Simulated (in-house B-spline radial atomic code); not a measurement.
# Pa IV (Pa3+): [Ne] 3s1 3p6 3d10 4s2 4p6 4d10 4f14 5s2 5p6 5d10 5f2 6s2 6p6 6d1 (with a hole in an inner shell)

Method: Dirac-Kohn-Sham B3LYP, spherical fractional occupations, Fermi nucleus of rms radius 5.69952 fm. Calculated with an all-electron radial atomic-structure program (B-spline basis).

Z_r = [3n² - l(l+1)]/(2<r>); Z_e = n√(-2ε); the last column is Slater's effective charge. Values are occupation-weighted means over j. An effective charge above Z reflects the relativistic contraction of the inner shells.

```csv
shell,electrons,ε (eV),<r> (bohr),Z_r,Z_e,Slater
1s,2,-112950,0.01388,108.07,91.11,90.70
2s,2,-21151,0.05748,104.39,78.86,86.85
2p,6,-17989,0.0533,93.80,72.72,86.85
3s,1,-5387.7,0.1493,90.44,59.70,80.10
3p,6,-4500.2,0.1522,82.13,54.56,80.10
3d,10,-3574.9,0.1396,75.21,48.63,70.85
4s,2,-1409.8,0.3236,74.16,40.72,64.10
4p,6,-1108.3,0.3454,66.60,36.10,64.10
4d,10,-761.37,0.3598,58.37,29.92,52.85
4f,14,-412.06,0.3544,50.79,22.01,41.45
5s,2,-338.17,0.6747,55.58,24.93,34.35
5p,6,-242.34,0.7519,48.54,21.10,34.35
5d,10,-129.23,0.8839,39.03,15.41,20.85
6s,2,-74.815,1.47,36.74,14.07,12.55
6p,6,-49.923,1.754,30.21,11.49,12.55
5f,2,-28.521,1.357,23.21,7.24,13.65
6d,1,-23.054,2.521,20.23,7.81,4.00
```

The least bound orbital is 6d5/2 at -22.73 eV, and it is also the most diffuse (<r> = 2.554 bohr). The part-filled 3s shell lies below the filled 6p shell in orbital energy.

Spin-orbit splittings of the orbital energies (j = l + 1/2 above j = l - 1/2 when positive): 2p 3632 eV, 3p 841.4 eV, 3d 172 eV, 4p 221.4 eV, 4d 41.29 eV, 4f 10.99 eV, 5p 52.64 eV, 5d 8.003 eV, 6p 9.455 eV, 5f 0.919 eV, 6d 0.8016 eV.

For the 1s electron the small component carries 12.4 % of the norm, the zero-frequency Breit interaction raises the level by 489.2 eV, self-energy by 335.1 eV, and vacuum polarisation lowers it by 82.28 eV.

Caution: exact exchange at fractional occupations of open shells leaves self-interaction of up to several eV.

Cost: the run behind this took 2 s of wall time on one thread (processor not recorded).
